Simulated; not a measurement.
Values are calculated unless marked as measured or tabulated.
The iron ion Fe3+, 23 electrons, occupied as [Ne] 3s1.75 3p6 3d5 4f0.25 (fractional occupations, a model configuration).

Code: a radial shooting solver on a logarithmic mesh with Libxc functionals. Model: scalar-relativistic Kohn-Sham, PW91, spin-polarised, spherical densities, point nucleus; open shells are filled with parallel spins first.

Energy parts (Ry):
| part | energy |
|---|---|
| total | -2539.53682 |
| kinetic | 2570.07034 |
| electron-nucleus | -6003.72229 |
| Hartree | 1004.18633 |
| exchange-correlation | -110.07119 |

Orbitals (lengths in bohr, moments of r in powers of bohr; r(90%) holds 90 % of the orbital's charge):
orbital,occ.,eigenvalue (Ry),r(90%),<r>,<r^4>
1s up,1,-517.6431,0.104,0.05845,0.00005431
1s down,1,-517.6333,0.104,0.05845,0.00005430
2s up,1,-63.43570,0.414,0.2672,0.01241
2s down,1,-63.22387,0.413,0.2666,0.01228
2p up,3,-54.51440,0.386,0.2358,0.009503
2p down,3,-54.35104,0.385,0.2351,0.009374
3s up,1,-10.09539,1.19,0.8004,0.8693
3s down,0.75,-9.60853,1.20,0.8049,0.8971
3p up,3,-7.57555,1.28,0.8380,1.157
3p down,3,-7.10014,1.30,0.8460,1.221
3d up,5,-3.60053,1.59,0.9561,2.830
3d down,0,-3.15407,1.68,0.9949,3.462
4f up,0.25,-0.75262,7.07,4.811,1019

The highest occupied level is 4f up at -10.240 eV. The configuration is held as typed, so some empty levels lie below it. The density falls to 0.001 e/bohr^3 at r = 2.78 bohr. Spin moment in Bohr magnetons: 5.5. Summed over all electrons, <r^2> = 19.07 bohr^2, which gives a Langevin (diamagnetic) susceptibility term of -15.1 x 10^-6 cm^3/mol.

Time and hardware: the run behind this needed 0.15 s (wall time) on one thread (processor not recorded).
